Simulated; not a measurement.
Basis-set extrapolation for `C[SiH](O)S[SiH3]` (PBE0-D4/def2-TZVP geometry, frozen core). Multiplicity 1, RHF reference.

```csv
,def2-TZVPP,def2-QZVPP
HF,-1092.993064,-1093.028144
MP2 correlation,-0.846553,-0.913028
CCSD(T) correlation,-0.943156,not run
```

Energies in hartree. Use E(X) = E(∞) + A·exp(−7.88·√X) for Hartree–Fock and E(X) = E(∞) + B·X^(−2.97) for correlation, with X = 3 and 4, and add CCSD(T) minus MP2 of the smaller set to the MP2 limit.

Question: What is the CCSD(T) energy at the basis-set limit?

Answer: HF limit: -1093.028144 + (-0.035080) × 0.13774 = -1093.03298. MP2 limit: -0.913028 + (-0.066475) × 0.74074 = -0.96227. Higher-order term: -0.943156 − (-0.846553) = -0.09660. Total: -1094.09185 hartree, 97.7 kcal/mol below CCSD(T)/def2-TZVPP.

Wall-clock times of runs on this molecule (13 atoms): PBE0-D4/def2-TZVPP single point, 2.5 s; CCSD(T)/def2-TZVPP single point, 2.2 min. They ran on 4 threads of Intel Xeon 6975P-C. The hosts were shared with other jobs. The program was a development build.
